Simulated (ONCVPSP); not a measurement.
# Scattering properties, ONCV potential for gold (Au)

gold (Au), optimised norm-conserving Vanderbilt (ONCV), made with ONCVPSP 4.0.1 (Wu-Cohen, scalar-relativistic). Core [Xe], reference 4f14 5d10 6s0.5 6p0.5. Waves: 6s: rc 2.35 bohr, ncon 3, nbas 6, qcut 2.6 1/bohr, 2 projectors, debl 3.8 Ha; 6p: rc 3.25 bohr, ncon 4, nbas 9, qcut 2.6 1/bohr, 2 projectors, debl 3.3 Ha; 5d: rc 1.65 bohr, ncon 4, nbas 8, qcut 10.3 1/bohr, 2 projectors, debl 3.2 Ha; 4f: rc 0.60 bohr, ncon 4, nbas 8, qcut 23.2 1/bohr, 2 projectors, debl 1.1 Ha. Local part: polynomial inside 0.55 bohr (lpopt 5, dvloc0 4 Ha). Core correction: polynomial model core, fcfact 0.45.

In the f channel the program set the typed energies aside and used -3.027, 0.250 Ha.

The phase is arctan(r·R′/R) of the radial function R(r), unwrapped; energies in Ha, scanned from -5 to 5 Ha. A pole is an energy at which the radial function vanishes at the test radius. The pseudo phase is shifted by a multiple of π to meet the all-electron one at the reference energy, and phase errors are pseudo minus all-electron; the curves can meet again beyond the range given. Levels narrower than the energy grid can be missing from the lists of poles.

```tsv
channel	radius (bohr)	reference energy (Ha)	poles, all-electron	poles, pseudo	unbroken range about the reference energy with phases within 0.05 rad	phase error 1 Ha above the reference energy (rad)
s	2.38	-0.25	-4.02, 1.17	-4.94, 1.15	-4.0 to 4.8	-0.003
p	3.31	-0.05	-2.26, 0.61, 3.28	0.46, 0.62, 3.28	-2.2 to 0.4	-3.150
d	1.67	-0.30	1.08	1.08	the whole range	-0.000
f	0.61	-3.03	3.31	3.31	the whole range	-0.000
```

Note: ghosts flagged at negative energy: s at -1106.2 eV, s at -134.2 eV, p at -710.9 eV; GHOST(+) flagged for p at 13.3 eV, s at 145.5 eV, d at 188.0 eV. A true bound ghost makes a file unfit for plane-wave use.

Phases in the s channel:

```json
{"E (Ha)": "-4.96", "all-electron": "1.402", "pseudo": "0.485"}
{"E (Ha)": "-4.48", "all-electron": "1.387", "pseudo": "-1.748"}
{"E (Ha)": "-4.00", "all-electron": "-1.683", "pseudo": "-1.763"}
{"E (Ha)": "-3.52", "all-electron": "-1.775", "pseudo": "-1.782"}
{"E (Ha)": "-3.04", "all-electron": "-1.803", "pseudo": "-1.807"}
{"E (Ha)": "-2.56", "all-electron": "-1.839", "pseudo": "-1.842"}
{"E (Ha)": "-2.08", "all-electron": "-1.893", "pseudo": "-1.897"}
{"E (Ha)": "-1.60", "all-electron": "-1.989", "pseudo": "-1.993"}
{"E (Ha)": "-1.12", "all-electron": "-2.209", "pseudo": "-2.214"}
{"E (Ha)": "-0.64", "all-electron": "-2.965", "pseudo": "-2.968"}
{"E (Ha)": "-0.16", "all-electron": "-4.133", "pseudo": "-4.133"}
{"E (Ha)": "0.32", "all-electron": "-4.500", "pseudo": "-4.501"}
{"E (Ha)": "0.80", "all-electron": "-4.643", "pseudo": "-4.646"}
{"E (Ha)": "1.28", "all-electron": "-4.729", "pseudo": "-4.733"}
{"E (Ha)": "1.76", "all-electron": "-4.803", "pseudo": "-4.808"}
{"E (Ha)": "2.24", "all-electron": "-4.889", "pseudo": "-4.896"}
{"E (Ha)": "2.72", "all-electron": "-5.038", "pseudo": "-5.047"}
{"E (Ha)": "3.20", "all-electron": "-5.493", "pseudo": "-5.502"}
{"E (Ha)": "3.68", "all-electron": "-6.949", "pseudo": "-6.950"}
{"E (Ha)": "4.16", "all-electron": "-7.499", "pseudo": "-7.516"}
{"E (Ha)": "4.64", "all-electron": "-7.656", "pseudo": "-7.692"}
```

Run time: the ONCVPSP run behind this took 4.6 s of wall time on one thread (processor not recorded).
